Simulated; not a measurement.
Relaxations of different proposals for one formula. BH3N, drawn as B[NH]. Multiplicity 2 throughout.

Atoms are numbered as in this geometry, which each start damages in one way:

```xyz
5

B     -0.4541     0.0181     0.0075
N      0.8074    -0.3173    -0.0270
H     -1.3240    -0.7768    -0.0295
H     -0.8028     1.1515     0.0749
H      1.7735    -0.0755    -0.0259
```
Charge 0, spin multiplicity 2.

Method: frozen-core CCSD(T)/def2-TZVP, unrestricted.

```
                                          start  first stationary point  final structure  point group  ΔE (kcal/mol)
-  --------------------------------------------  ----------------------  ---------------  -----------  -------------
A                all coordinates scaled by 1.25                 minimum       same bonds           Cs            9.5
B  every atom displaced at random, sigma 0.20 A                 minimum       same bonds           Cs            9.5
C                all coordinates scaled by 0.88                 minimum       same bonds           Cs            9.5
D  every atom displaced at random, sigma 0.10 A                 minimum       same bonds           Cs            9.5
E              positions of B1 and N2 exchanged                 minimum            [BH]N           Cs            0.0
```

ΔE is the electronic energy of the final structure above the lowest one found. Bonds are judged by distance (1.2 times the sum of covalent radii, 1.32 for bridging hydrogen, 1.5 where pieces are held stiffly; atoms across a flat four-ring of two O, N, S or halogen bridges, and doubly bridged s-block atoms, are not joined). An optimiser finds the nearest stationary point, so a lower structure may exist.
